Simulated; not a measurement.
Bi+, configuration [Xe] 4f14 5d10 6p2 6d2 (not the ground configuration). Method: scalar-relativistic Kohn-Sham, OLYP, spin-unpolarised, spherical densities, finite nucleus; Fermi nuclear charge, rms radius 5.5211 fm; computed with a radial shooting solver on a logarithmic mesh with Libxc functionals.

Radial electron density D(r) = 4 pi r^2 rho(r):

r (bohr),D(r) (e/bohr)
0.001576,24.60
0.00185,30.31
0.002171,37.05
0.002548,44.87
0.00299,53.73
0.003481,63.02
0.004084,73.45
0.004793,84.14
0.005625,94.49
0.006601,103.7
0.007746,110.9
0.00909,115.3
0.01067,116.4
0.01252,114.3
0.01469,109.9
0.01724,105.2
0.02023,103.0
0.02374,106.0
0.02786,115.4
0.03269,130.2
0.03837,146.1
0.04502,156.6
0.05284,156.6
0.062,146.1
0.07276,131.6
0.08539,123.9
0.0994,128.6
0.1167,141.7
0.1369,148.6
0.1606,137.2
0.1885,111.1
0.2212,89.00
0.2596,85.63
0.3047,95.77
0.3575,100.2
0.4195,87.07
0.4923,62.81
0.5778,41.78
0.678,31.16
0.7957,27.53
0.9337,24.45
1.096,19.18
1.286,12.91
1.509,7.650
1.771,4.295
2.078,2.575
2.439,1.797
2.839,1.414
3.332,1.105
3.91,0.8109
4.588,0.5390
5.384,0.3167
6.318,0.1624
7.414,0.07140
8.701,0.02555
10.21,0.006777
11.98,0.001217
14.06,0.0001399

D(r) has 4 maxima, at r = 0.0103, 0.0488, 0.136, 0.346 bohr, and minima at 0.0202, 0.0868, 0.245 bohr, inside which lie 1.87, 10.97, 30.05 electrons.

Time and hardware: the calculation behind this took 0.15 s of wall time on one thread (processor not recorded).
